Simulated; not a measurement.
`F/C=C/Br` and `F/C=C/[SiH3]` differ in one atom or group.

PBE0-D4/def2-TZVP geometries, multiplicity 1.

Scalar relativity is left out up to krypton.

```tsv
property	`F/C=C/Br`
size of the dipole moment (B3LYP/def2-TZVPP) / D	0.18
LUMO energy (PBE0/def2-TZVPP) / eV	-0.25
LUMO energy (B3LYP/def2-TZVPP) / eV	-0.51
HOMO energy (PBE0/def2-TZVPP) / eV	-7.34
size of the dipole moment (PBE/def2-TZVPP) / D	0.16
HOMO energy (B3LYP/def2-TZVPP) / eV	-7.12
```

Problem. Give the same properties after the change, and the shifts. (Best estimate.)

Solution. The calculation gave: 
```json
{"property": "size of the dipole moment (B3LYP/def2-TZVPP) / D", "`F/C=C/[SiH3]`": "0.66", "shift": "0.48"}
{"property": "LUMO energy (PBE0/def2-TZVPP) / eV", "`F/C=C/[SiH3]`": "-0.30", "shift": "-0.05"}
{"property": "LUMO energy (B3LYP/def2-TZVPP) / eV", "`F/C=C/[SiH3]`": "-0.54", "shift": "-0.03"}
{"property": "HOMO energy (PBE0/def2-TZVPP) / eV", "`F/C=C/[SiH3]`": "-7.87", "shift": "-0.53"}
{"property": "size of the dipole moment (PBE/def2-TZVPP) / D", "`F/C=C/[SiH3]`": "0.48", "shift": "0.32"}
{"property": "HOMO energy (B3LYP/def2-TZVPP) / eV", "`F/C=C/[SiH3]`": "-7.64", "shift": "-0.52"}
```

With PBE0 the HOMO falls by 0.53 eV and the LUMO falls by 0.05 eV, so the gap widens by about 0.48 eV. PBE moves the HOMO by -0.52 eV and ωB97M-V by -0.57 eV. The zero-point energy changes by 65.0 kJ/mol with +9 modes. Dipoles are sizes alone; their direction can turn.

B3LYP here is the variant with VWN-RPA as its local correlation; programs differ in this.

Spin–orbit coupling is left out; it splits and shifts lone-pair levels of the heavy atoms by tenths of an eV.

Positive LUMOs are unbound, so they and the gaps depend on the basis.

Wall times of runs on species here (6 to 9 atoms): PBE0-D4/def2-TZVPP single point (2 runs), 3 to 3.6 s each; B97M-V/def2-TZVPP single point (2 runs), 9.5 to 11 s each; wB97M-V/def2-TZVPP single point (2 runs), 11 to 13 s each; PBE0-D4/def2-TZVP relaxation (2 runs), 22 to 26 s each; PBE0-D4/def2-TZVP vibrational analysis (2 runs), 92 s to 2.1 min each. They ran on 2 threads of Arm Neoverse V1. The hosts were shared, so the times are rough. The program was a development build.
